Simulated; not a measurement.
Calculated with an electronic-structure code (gas phase, PBE0-D4/def2-TZVP geometries, no zero-point term in ΔE). CBS: MP2 limit from def2 TZ/QZ plus the TZ coupled-cluster correction, frozen cores. Functionals use def2-TZVPP. Elements past krypton have def2 core potentials. For Br, In outer-core shells are correlated without core-valence functions, which leaves a few kJ/mol of doubt a bond. Scalar relativity is left out up to krypton. Each species was taken in one conformer, which may not be the lowest.

Consider the substitution at a C–C bond: `Cc1cncc(C)c1` + `[OH][InH][Br]` → `C[O][InH][Br]` + `Cc1cccnc1`.

Task: Is it downhill or uphill in electronic energy at CCSD(T)/CBS, and by how much? (Estimate.)

Result: Computed: Uphill: ΔE = +15.4 kcal/mol.

Task: What do these levels give: revPBE-D4, BLYP-D4, r2SCAN-D4, r2SCANh, CAM-B3LYP, LC-ωPBE, MP2/def2-SVP, CCSD(T)/def2-SVP, HF/def2-TZVPP, SCS-MP2/def2-TZVPP, CCSD(T)/def2-TZVPP, SCS-MP2/def2-QZVPP? (An estimate is asked.)

Result: The calculation gave: revPBE-D4 15.3, BLYP-D4 13.4, r2SCAN-D4 15.0, r2SCANh 15.0, CAM-B3LYP 13.8, LC-ωPBE 15.4, MP2/def2-SVP 15.3, CCSD(T)/def2-SVP 13.2, HF/def2-TZVPP 12.4, SCS-MP2/def2-TZVPP 15.6, CCSD(T)/def2-TZVPP 15.1, SCS-MP2/def2-QZVPP 15.8 kcal/mol.

Largest T1 diagnostic among the species: 0.014.

At CCSD(T), def2-SVP lies −2.1 kcal/mol from the extrapolated value and def2-TZVPP −0.3 kcal/mol. In def2-TZVPP, CCSD(T) changes the Hartree–Fock value by +2.7 kcal/mol (the triples alone add +0.2 kcal/mol) and MP2 changes it by +4.7 kcal/mol.

Wall times of runs on species here (5 to 17 atoms): revPBE-D4/def2-TZVPP single point (4 runs), 1.1 to 15 s each on 2 to 4 threads, plus one NVIDIA H100 GPU for 2 of the runs; PBE0-D4/def2-TZVP vibrational analysis (3 runs), 70 s to 2.9 min each on 2 to 4 threads, plus one NVIDIA H100 GPU for one of the runs. The processor was AMD EPYC 7R13 (where recorded). Some hosts and some GPUs were shared with other jobs. The program was a development build.
